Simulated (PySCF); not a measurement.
Ligand exchange on a metal centre used in film growth or etching (W Cl-NH2). All species are isolated molecules in the gas phase. One relaxed conformer stands for each flexible species; it need not be the lowest.

Computed with TPSSh-D3(BJ)/def2-TZVP // r2SCAN-D4/def2-SVP (PySCF 2.14.0). 

```json
[
 {"species": "0 of 6 Cl replaced by NH2 ([W(Cl)6])", "LUMO (eV)": "-5.59", "HOMO–LUMO gap (eV)": "[?]"},
 {"species": "2 of 6 Cl replaced by NH2 ([W(Cl)4(NH2)2])", "LUMO (eV)": "-4.75", "HOMO–LUMO gap (eV)": "2.81"},
 {"species": "3 of 6 Cl replaced by NH2 ([W(Cl)3(NH2)3])", "LUMO (eV)": "[?]", "HOMO–LUMO gap (eV)": "3.61"},
 {"species": "4 of 6 Cl replaced by NH2", "LUMO (eV)": "-2.98", "HOMO–LUMO gap (eV)": "3.64"}
]
```

What belongs in the gaps?


- 0 of 6 Cl replaced by NH2 ([W(Cl)6]), HOMO–LUMO gap (eV): 2.91
- 3 of 6 Cl replaced by NH2 ([W(Cl)3(NH2)3]), LUMO (eV): -3.70
